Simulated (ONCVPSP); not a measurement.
**How hard is this astatine (At) ONCV potential?**

```json
{"Element": "At", "Generator": "ONCVPSP 4.0.1", "Type": "optimised norm-conserving Vanderbilt (ONCV)", "Functional": "LDA (Perdew-Wang 92)", "Relativity": "scalar-relativistic", "Frozen core": "[Xe] 4f14 5d10", "Valence charge": "7", "Reference configuration": "6s1.5 6p5.5", "Partial waves": "6s: rc 1.50 bohr, ncon 4, nbas 7, qcut 3.9 1/bohr, 2 projectors, debl 0.4 Ha; 6p: rc 2.35 bohr, ncon 4, nbas 7, qcut 3.4 1/bohr, 2 projectors, debl 2.2 Ha", "Local potential": "polynomial inside 1.50 bohr (lpopt 3, dvloc0 6 Ha)", "Core correction": "Teter function fitted to the true core (icmod 2), fcfact 0.2"}
```

In the s channel the program set the typed energies aside and used -0.740, 0.250 Ha.

For each optimised wave give the share of its norm inside rc, the residual kinetic energy above qcut (Ha) and the cutoffs (Ha) for errors of 10, 1, 0.1 and 0.01 mHa per electron.

```csv
wave,norm inside rc,residual KE,10 mHa,1 mHa,0.1 mHa,0.01 mHa
6s,0.243,1.1e-02,10.9,50.1,63.9,not reached
s projector 2,0.069,2.1e-03,5.8,9.9,67.0,83.4
6p,0.454,2.1e-03,2.8,8.4,23.4,27.8
p projector 2,0.132,1.8e-02,6.5,14.3,28.0,32.6
```

The occupied waves need 50 Ha and 64 Ha for 1 and 0.1 mHa. Note: ghosts flagged at negative energy: s at -185.3 eV; GHOST(+) flags only above 600 eV. A true bound ghost makes a file unfit for plane-wave use.

Run time: the ONCVPSP run behind this took 3.1 s of wall time on one thread (processor not recorded).
